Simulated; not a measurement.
Candidate structures and what became of them. [boron monoxide dimer]+. Multiplicity 2 throughout.

Atoms are numbered as in this geometry, which each start damages in one way:

```xyz
4

O     -1.9775    -0.0312    -0.2799
B     -0.8014    -0.0129    -0.1125
B      0.8013     0.0130     0.1126
O      1.9776     0.0312     0.2798
```
Charge +1, spin multiplicity 2.

The numbers are results of r2SCAN0/def2-TZVP, unrestricted as run, not measurements.

|  | start | first stationary point | final structure | point group | ΔE (kcal/mol) |
|---|---|---|---|---|---|
| A | every atom displaced at random, sigma 0.40 A | minimum | same bonds | D∞h | 0.0 |
| B | positions of O1 and B3 exchanged | minimum | lost B–O; formed O–O (bonds: 1 B–B, 1 B–O, 1 O–O) | C∞v | 141.5 |
| C | all coordinates scaled by 0.88 | minimum | same bonds | D∞h | 0.0 |
| D | bond O1-B2 stretched by 0.9 A | minimum | same bonds | D∞h | 0.0 |
| E | every atom displaced at random, sigma 0.10 A | minimum | same bonds | D∞h | 0.0 |
| F | every atom displaced at random, sigma 0.20 A | minimum | same bonds | D∞h | 0.0 |
| G | bond B2-B3 stretched by 0.9 A | minimum | same bonds | D∞h | 0.0 |

ΔE is the electronic energy of the final structure above the lowest one found. Bonds are judged by distance (1.2 times the sum of covalent radii, 1.32 for bridging hydrogen, 1.5 where pieces are held stiffly; atoms across a flat four-ring of two O, N, S or halogen bridges, and doubly bridged s-block atoms, are not joined). These are local relaxations, not a global search.
This linear structure has bending modes that are not degenerate, as happens for one component of a Π or Δ state; one real determinant describes such a state only in part. The multiplicity was held at 2; other spin states were not compared, and one may lie lower.
A, C, D, E, F, G: <S²> is 0.86 against 0.75 for a pure state.
B: <S²> is 1.52 against 0.75 for a pure state, so the energy is that of a mixture of spin states.
